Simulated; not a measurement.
Species: the lawrencium ion Lr37+. Configuration: [Kr] 4d10 4f14 5s2 5p4. Calculated with a radial shooting solver on a logarithmic mesh with Libxc functionals: scalar-relativistic Kohn-Sham, r2SCAN, spin-polarised, spherical densities, finite nucleus; open shells are filled with parallel spins first (spin-orbit coupling, left out, can overturn this in heavy ions); meta-GGA in the generalised Kohn-Sham scheme; Fermi nuclear charge, rms radius 5.95 fm (estimated from 0.836 A^(1/3) + 0.57 fm).

Normalised radial functions P(r) = r R(r), r in bohr:

```
   r/bohr * 5s down (the largest magnitude, 1.73, reaches the edge; | marks zero)
 0.001373                             |   *
 0.001787                             |    *
 0.002309                             |    *
 0.002982                             |     *
 0.003883                             |     *
 0.005016                             |     *
 0.006479                             |    *
 0.008437                             |   *
   0.0109                             |*
  0.01419                           * |
  0.01833                        *    |
  0.02368                     *       |
  0.03083                    *        |
  0.03983                       *     |
  0.05145                            *|
    0.067                             |      *
  0.08654                             |           *
   0.1118                             |        *
   0.1456                          *  |
    0.188              *              |
   0.2429               *             |
   0.3163                             |  *
   0.4086                             |                     *
   0.5278                             |                          *
   0.6872                             |                *
   0.8877                             |     *
    1.147                             |*
    1.493                             *
```

5s down: eigenvalue -1582.4 eV, 4 radial nodes at r = 0.0123, 0.0525, 0.136, 0.305 bohr, <r> = 0.500 bohr, 90 % of the charge inside 0.697 bohr.

The calculation behind this took 0.23 s of wall time on one thread (processor not recorded).
